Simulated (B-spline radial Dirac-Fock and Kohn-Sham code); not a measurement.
In the model described below, an L2 (2p1/2) vacancy in the Md²⁺ ion, [Rn] 5f13, inside a Watson sphere of charge -2 and radius 3 Å (a model of the Madelung potential; inside it an electron's potential energy is raised by 9.6 eV), lives for 0.052 fs, which corresponds to a natural width of 12.6 eV. Out of 1000 such holes, about 538 decay by emitting a photon, 211 by a Coster-Kronig transition that moves the hole within the L shell, and the rest by ordinary Auger emission. The strongest X-ray line is Lβ1 (L2-M4) at 22546.5 eV, with 74 % of the radiative rate. The strongest electron group is L2-L3M4 near 1025 eV, with 22 % of the non-radiative rate. The Coster-Kronig yields by final subshell (the deeper hole where both stay in the shell) are L3 0.211.

Level of theory: independent-particle rates on relativistic LDA orbitals of the hole state (multipoles up to L = 3, Coulomb Auger matrix elements, transition energies from Dirac-Fock); an atomic code on a B-spline grid.

Values without a named source are computed, but for edge energies of neutral atoms, which are taken from tables.
